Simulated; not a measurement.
`NB1CO1` and `[NH2][Al]1[CH2][O]1` differ in one element.

PBE0-D4/def2-TZVP geometries, multiplicity 1. Each molecule was computed in one conformer, which needn't be the lowest.

| property | `NB1CO1` |
| --- | --- |
| LUMO energy (PBE0/def2-TZVPP) / eV | 0.74 |
| HOMO–LUMO gap (B3LYP/def2-TZVPP) / eV | 7.99 |
| LUMO energy (ωB97M-V/def2-TZVPP) / eV | 2.02 |
| LUMO energy (B3LYP/def2-TZVPP) / eV | 0.38 |
| HOMO energy (PBE0/def2-TZVPP) / eV | -7.83 |
| ideal-gas entropy at 298 K and 1 bar (rigid rotor, harmonic PBE0-D4/def2-TZVP) / J/(mol·K) | 277 |

Question: What does the change do to each property? (An estimate is asked.)

Answer: the program gave:
| property | `[NH2][Al]1[CH2][O]1` | shift |
| --- | --- | --- |
| LUMO energy (PBE0/def2-TZVPP) / eV | -0.90 | -1.64 |
| HOMO–LUMO gap (B3LYP/def2-TZVPP) / eV | 4.92 | -3.07 |
| LUMO energy (ωB97M-V/def2-TZVPP) / eV | 0.67 | -1.35 |
| LUMO energy (B3LYP/def2-TZVPP) / eV | -1.19 | -1.57 |
| HOMO energy (PBE0/def2-TZVPP) / eV | -6.30 | 1.53 |
| ideal-gas entropy at 298 K and 1 bar (rigid rotor, harmonic PBE0-D4/def2-TZVP) / J/(mol·K) | 303 | 26 |

With PBE0 the HOMO rises by 1.53 eV and the LUMO falls by 1.64 eV, so the gap narrows by about 3.17 eV. PBE moves the HOMO by 1.37 eV and ωB97M-V by 1.62 eV.

B3LYP here is the variant with VWN-RPA as its local correlation; programs differ in this.

Positive LUMOs are unbound, so they and the gaps depend on the basis.

Wall times of runs on species here (8 atoms): PBE0-D4/def2-TZVPP single point (2 runs), 2 to 2.9 s each; B97M-V/def2-TZVPP single point (2 runs), 6.5 to 9.5 s each; wB97M-V/def2-TZVPP single point (2 runs), 8 to 11 s each; PBE0-D4/def2-TZVP relaxation (2 runs), 17 to 30 s each; PBE0-D4/def2-TZVP vibrational analysis (2 runs), 77 to 96 s each. They ran on 2 threads of Arm Neoverse V1. The hosts were shared, so the times are rough. The program was a development build.
